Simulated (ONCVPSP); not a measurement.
## Lr: one change to an ONCV potential, before and after

ONCVPSP 4.0.1 input, shortened (lines: element, Z, core and valence counts, functional; n l f; lmax; l rc ep ncon nbas qcut; lloc lpopt rc5 dvloc0; l nproj debl; icmod fcfact rcfact), PBE, fully relativistic:

```
  Lr 103.00   13    5        4      upf
    1    0    2.00
    2    0    2.00
    2    1    6.00
    3    0    2.00
    3    1    6.00
    3    2   10.00
    4    0    2.00
    4    1    6.00
    4    2   10.00
    4    3   14.00
    5    0    2.00
    5    1    6.00
    5    2   10.00
    5    3   14.00
    6    0    2.00
    6    1    6.00
    7    0    2.00
    7    1    0.75
    3
    0    2.15    0.00    4    8    6.80
    1    2.80    0.00    4    9    3.90
    2    2.80    0.32    3    7    2.90
    3    0.95    0.00    4    7   11.20
    4    5    0.75    2.00
    0    2    0.80
    1    2    2.70
    2    2    4.00
    3    2    1.60
    3    3.25    1.40
```

Open shells are filled in proportion to 2j + 1.

In the d channel the program set the typed energies aside and used -0.139, 3.861 Ha (j = l + 1/2; the other j can differ).

All-electron outer shells of the reference configuration (PBE, scalar-relativistic, ld1.x):

| shell | level (eV) | outermost node (bohr) | outermost maximum (bohr) |
| --- | --- | --- | --- |
| 5d | -161.82 | 0.36 | 0.64 |
| 6s | -74.90 | 0.62 | 1.07 |
| 6p | -33.56 | 0.72 | 1.32 |
| 5f | -15.54 | 0.35 | 0.76 |
| 7s | -7.71 | 1.40 | 2.83 |
| 7p | -2.84 | 1.84 | 4.17 |

Change: f: qcut 16.7.

Cutoffs: the cutoffs (Ha) at which the residual kinetic energy of the hardest occupied pseudo-wave falls to 1 and 0.1 mHa per electron; they do not see the model core or the augmentation charge, which bear on the density cutoff. Errors are all-electron minus pseudo energies relative to the spin-unpolarised reference configuration.

Predict the effect on cutoff, ghosts and configuration errors.

The potential gets softer (212 Ha and 242 Ha → 109 Ha and 123 Ha); both files keep a bound ghost (d, p, s); the errors of the 4 common tests hardly move.

| quantity | base | changed |
| --- | --- | --- |
| cutoff, loose | 212 Ha | 109 Ha |
| cutoff, tight | 242 Ha | 123 Ha |
| loose cutoff by channel | s 14 Ha, p 7.2 Ha, f 212 Ha | s 14 Ha, p 7.2 Ha, f 109 Ha |
| bound ghosts | s, p3/2, d5/2, p1/2, d3/2 | s, p3/2, d5/2, p1/2, d3/2 |
| GHOST(+) flags under 300 eV | s at 80.8 eV, d5/2 at 116.6 eV, d3/2 at 120.2 eV, d5/2 at 188.3 eV, f7/2 at 255.8 eV | s at 80.8 eV, d5/2 at 116.6 eV, d3/2 at 120.2 eV, d5/2 at 188.3 eV |
| error for 5f14 6s2 6p6 7s2 7p1, meV [ΔE -0.62 eV] | 0.0 | 0.0 |
| error for 5f14 6s2 6p6 7s2 7p0, meV [ΔE 3.39 eV] | -0.1 | -0.1 |
| error for 5f14 6s2 6p6 7s1 7p0, meV [ΔE 18.21 eV] | -2.3 | -2.3 |
| error for 5f14 6s2 6p6 7s0 7p3, meV [ΔE 9.05 eV] | -5.2 | -5.1 |
| s: phases at 2.18 bohr within 0.05 rad from the reference energy up to (Ha; the scan ends near 5) | 2.6 | 2.6 |
| p3/2: phases at 2.84 bohr within 0.05 rad from the reference energy up to (Ha; the scan ends near 5) | 3.1 | 3.1 |
| p1/2: phases at 2.84 bohr within 0.05 rad from the reference energy up to (Ha; the scan ends near 5) | 2.6 | 2.6 |
| d5/2: phases at 2.84 bohr within 0.05 rad from the reference energy up to (Ha; the scan ends near 5) | 0.0 | 0.0 |
| d3/2: phases at 2.84 bohr within 0.05 rad from the reference energy up to (Ha; the scan ends near 5) | -0.0 | -0.0 |
| f7/2: phases at 0.96 bohr within 0.05 rad from the reference energy up to (Ha; the scan ends near 5) | to the end of the scan | to the end of the scan |
| f5/2: phases at 0.96 bohr within 0.05 rad from the reference energy up to (Ha; the scan ends near 5) | to the end of the scan | to the end of the scan |
| rms error of d²Exc/dni dnj with the model core, mHa | 2.85 | 2.84 |

 A true bound ghost makes a file unfit for plane-wave use even where its test errors are small: the radial tests pick states by their node count and pass the ghost by.

Time and hardware: of two timed runs behind this, the shorter took 13 s of wall time and the longer 14 s, on one thread (processor not recorded).
